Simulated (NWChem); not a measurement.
```json
[
 {"": "A", "SMILES": "C/C=C\\Cl", "formula": "C3H5Cl", "geometry optimised at": "PBE-D3(BJ)/def2-SVP"},
 {"": "B", "SMILES": "CC1(F)OCO1", "formula": "C3H5FO2", "geometry optimised at": "PBE0/def2-SVP"},
 {"": "C", "SMILES": "[SiH3][SiH2][SiH2]F", "formula": "Si3H7F", "geometry optimised at": "PBE0/def2-SVP"},
 {"": "D", "SMILES": "Br/C=C\\Br", "formula": "C2H2Br2", "geometry optimised at": "B3LYP/6-31G* (spherical d)"}
]
```

**Question.** Rank by solvation free energy in water, lowest first, as NWChem gives it at PBE/def2-SVP with SMD on gas-phase geometries. Flexible species stand in one conformer each, which need not be the lowest.

**Answer.** B (-3.2 kcal/mol), D (-1.2 kcal/mol), A (0.6 kcal/mol), C (3.2 kcal/mol)
